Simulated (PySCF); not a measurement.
Gd(OCH3)3 at several levels of theory

Computed with PySCF 2.14.0 (density fitting, no spin-orbit coupling) at the geometry relaxed with B3LYP:

```xyz
16
Gd(OCH3)3 (singlet in the valence; each metal's 4f electrons, 7 of them, lie in its core potential, out of spins and levels)
Gd    0.0000    0.0000    0.0134
O     2.0923    0.0043    0.0019
C     3.4802   -0.0007   -0.0107
H     3.8905    0.7032   -0.7633
H     3.9025    0.2996    0.9700
H     3.8921   -1.0036   -0.2452
O    -1.0499    1.8099    0.0019
C    -1.7395    3.0143   -0.0107
H    -2.5543    3.0177   -0.7633
H    -2.2107    3.2299    0.9700
H    -1.0769    3.8725   -0.2452
O    -1.0425   -1.8142    0.0019
C    -1.7407   -3.0136   -0.0107
H    -1.3363   -3.7209   -0.7633
H    -1.6918   -3.5294    0.9700
H    -2.8152   -2.8689   -0.2452
```

```csv
level,basis,state,HOMO (eV),gap (eV),charge on Gd1 (e),population of f-type functions on Gd1 (polarisation alone where 4f lies in the core),dipole about the centre of mass (D),largest force component (eV/Å)
B3LYP,"Gd lcecp-1-SVP with ECP53, O def2-SVP, C def2-SVP, H def2-SVP",singlet,-6.66,4.84,1.18,0.08,0.07,0.01
B3LYP,"Gd lcecp-1-TZVP with ECP53, O def2-TZVP, C def2-TZVP, H def2-TZVP",singlet,-6.84,4.96,1.62,0.09,0.08,0.62
```

In the lcecp rows the 4f levels are missing from HOMO and gap, and the state counts the valence alone.

Charges are Mulliken's, which hang on the basis. The relaxation used the grid (50, 194), these runs (75, 302) or, all-electron (x2c bases, spin-free X2C Hamiltonian), (99, 590).

Q: Order these levels, in the first row's basis, by the HOMO–LUMO gap they give here, smallest first.
A. BP86
B. TPSS
C. BLYP
D. PBE0

A: C (3.04 eV), A (3.37 eV), B (3.54 eV), D (5.43 eV).

Q: And their other results?

A: 
```json
{"level": "PBE0", "state": "singlet", "HOMO (eV)": "-6.93", "gap (eV)": "5.43", "charge on Gd1 (e)": "1.26", "population of f-type functions on Gd1 (polarisation alone where 4f lies in the core)": "0.09", "dipole about the centre of mass (D)": "0.07", "largest force component (eV/Å)": "0.30"}
{"level": "BP86", "state": "singlet", "HOMO (eV)": "-5.49", "gap (eV)": "3.37", "charge on Gd1 (e)": "1.05", "population of f-type functions on Gd1 (polarisation alone where 4f lies in the core)": "0.08", "dipole about the centre of mass (D)": "0.08", "largest force component (eV/Å)": "0.30"}
{"level": "BLYP", "state": "singlet", "HOMO (eV)": "-5.28", "gap (eV)": "3.04", "charge on Gd1 (e)": "1.00", "population of f-type functions on Gd1 (polarisation alone where 4f lies in the core)": "0.08", "dipole about the centre of mass (D)": "0.08", "largest force component (eV/Å)": "0.27"}
{"level": "TPSS", "state": "singlet", "HOMO (eV)": "-5.49", "gap (eV)": "3.54", "charge on Gd1 (e)": "1.13", "population of f-type functions on Gd1 (polarisation alone where 4f lies in the core)": "0.08", "dipole about the centre of mass (D)": "0.08", "largest force component (eV/Å)": "0.27"}
```

In the first row's basis the gap widens with exact exchange: 3.0 to 3.5 eV for BLYP, BP86, TPSS (none); 4.8 to 5.4 eV for B3LYP, PBE0 (a fixed share).

A frequency check found unstable modes (4, the lowest at -34 cm⁻¹), so the relaxed geometry is a saddle point, or these are noise. An lcecp potential fixes the number of 4f electrons, so in runs with it no electron can move into or out of that shell.

Time and hardware: 6 timed runs behind this (inputs of 16 atoms) took 8.4 to 36 s of wall time each (median 13 s), on 4 threads of Arm Neoverse V2. The hosts were shared, so the times are rough.
